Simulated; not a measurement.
The gradient vanishes at this geometry of [Cl4HSi2]+.

```xyz
7

Cl     2.5015    -1.3227    -0.1950
Si     1.2501     0.2196    -0.3008
Si    -1.0642    -0.0480     0.2288
Cl    -1.8505     1.7931    -0.0187
Cl    -1.0705    -0.6994     2.1395
Cl    -1.7130    -1.4097    -1.1146
H      1.9466     1.4673    -0.7393
```
Charge +1, spin multiplicity 1.

Minimum or saddle, according to PBE/def2-TZVP, restricted as run?

First-order saddle, 42i cm⁻¹. Vibrational wavenumbers (cm⁻¹): 42i, 42, 49, 127, 163, 170, 210, 350, 421, 475, 622, 630, 639, 754, 2173. The lowest imaginary mode moves mainly H7. Stepping along it and relaxing lowers the energy by 5.80 kcal/mol: it rearranges (formed Si2–Cl6), SMILES Cl[Si@H]1[Cl+][Si]1(Cl)Cl, and the point group is then C1 (minimum).
